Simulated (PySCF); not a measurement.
## Ra(CN)2: from a saddle point downhill

PySCF 2.14.0, RKS BP86, Ra CRENBL with ECP78, C def2-SVP, N def2-SVP; non-relativistic Hamiltonian with scalar-relativistic core potentials where named; density fitting; no spin-orbit coupling. Relaxed within the symmetry of its start, the geometry (D∞h) is

```xyz
5

Ra    0.0000    0.0000    0.0000
C     0.0000    0.0000    2.8197
N     0.0000    0.0000    4.0030
C     0.0000    0.0000   -2.8197
N     0.0000    0.0000   -4.0030
```

and its lowest harmonic modes are -104, -104, 27, 27, 64, 64 cm⁻¹ (negative: unstable). It was moved along the lowest mode and relaxed again, within the group C2v that the move left.

Q: Where does it end, and how much lower?

A: In C2v, 0.288 eV lower, after 27 steps:
```xyz
5

Ra   -0.4242    1.1342    0.0000
C     0.0698   -0.1867    2.3402
N     0.2188   -0.5852    3.4436
C     0.0698   -0.1867   -2.3402
N     0.2188   -0.5852   -3.4436
```

Q: How do the contacts change?

A: 
```
    contact  saddle (Å)  end (Å)
Ra1–C2 (CN)       2.820    2.732
Ra1–C4 (CN)       2.820    2.732
```


No frequency check is given for the end, and other unstable modes may remain.

State: singlet.

Time and hardware: 4 timed runs behind this (inputs of 5 atoms) took 20 s to 1.8 min of wall time each, on 2 threads of Arm Neoverse N1. The hosts were shared with other jobs.
